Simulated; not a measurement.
Consider the ligand exchange at the Si–C bond: `BC([SiH3])Cl` + `OBS` → `[SiH3]OBS` + `BCCl`.

Gas-phase electronic energies from the program, PBE0-D4/def2-TZVP geometries. CBS: MP2 limit from def2 TZ/QZ plus the TZ coupled-cluster correction, frozen cores. DFT in def2-TZVPP. Each species was taken in one conformer, which may not be the lowest.

`BC([SiH3])Cl`:

Z-matrix (Å, degrees):
```
C
Si 1 1.915
Cl 1 1.790 2 106.1
B 1 1.529 2 105.8 3 -125.0
H 1 1.094 2 104.3 3 114.2
H 2 1.483 1 109.6 3 67.4
H 2 1.481 1 107.3 3 -52.4
H 2 1.486 1 109.5 3 -172.0
H 4 1.193 1 121.9 2 101.5
H 4 1.198 1 117.5 2 -73.8
```

`OBS`:

```xyz
6

O    -0.861   -0.970    0.741
B     0.130   -0.376    0.041
S     0.041    1.374   -0.422
H    -1.601   -0.400    0.969
H     1.073   -1.039   -0.268
H     1.219    1.411   -1.060
```

`[SiH3]OBS`:

Z-matrix (Å, degrees):
```
Si
O 1 1.646
H 1 1.481 2 108.1
H 1 1.488 2 111.3 3 120.2
H 1 1.481 2 107.9 3 -119.6
B 2 1.348 1 142.0 3 -116.4
S 6 1.807 2 125.7 1 -0.2
H 6 1.196 2 119.3 1 179.8
H 7 1.345 6 98.4 2 -0.1
```

`BCCl`:

Cartesian coordinates in Å:
```
B -0.235 0.464 0.780
C 0.217 -0.234 -0.527
Cl -0.595 -1.764 -0.947
H 0.312 1.492 1.059
H -1.082 0.020 1.491
H 1.295 -0.431 -0.483
H 0.089 0.453 -1.372
```

```tsv
species	PBE0 energy (Eh)
`BC([SiH3])Cl`	-815.91000
`OBS`	-499.94352
`[SiH3]OBS`	-790.54971
`BCCl`	-525.32943
```

(1) Work out ΔE.

Largest T1 diagnostic among the species: 0.013.

## Answers

(1) ΔE = (-790.54971) + (-525.32943) − (-815.91000) − (-499.94352) = -0.02562 Eh = -67.3 kJ/mol. CCSD(T)/CBS gives -75.3 kJ/mol.

From BLYP to BHLYP (50 % exact exchange), in def2-TZVPP and without D4, ΔE moves by −13.1 kJ/mol. Leaving LDA and LC-ωPBE aside and taking each functional with its dispersion term where it has one, the values, not all of them listed here, spread over 30.2 kJ/mol, from BHLYP-D4 to revPBE-D4. LDA lies +4.2 kJ/mol from PBE without D4. At CCSD(T), def2-SVP lies +12.9 kJ/mol from the extrapolated value and def2-TZVPP +0.9 kJ/mol.

Wall times of runs on species here (6 to 10 atoms): revPBE-D4/def2-TZVPP single point (4 runs), 0.65 to 4.8 s each; PBE-D4/def2-TZVPP single point (4 runs), 0.85 to 5 s each; BHLYP-D4/def2-TZVPP single point (4 runs), 0.95 to 8 s each; LC-wPBE/def2-TZVPP single point (2 runs), 1.9 to 6.5 s each; PBE0-D4/def2-TZVP relaxation (4 runs), 6 to 69 s each; PBE0-D4/def2-TZVP vibrational analysis (4 runs), 20 s to 4.4 min each. They ran on 2 threads of Arm Neoverse V1 or Intel Xeon Platinum 8259CL (where recorded). Some hosts were shared with other jobs. The program was a development build.
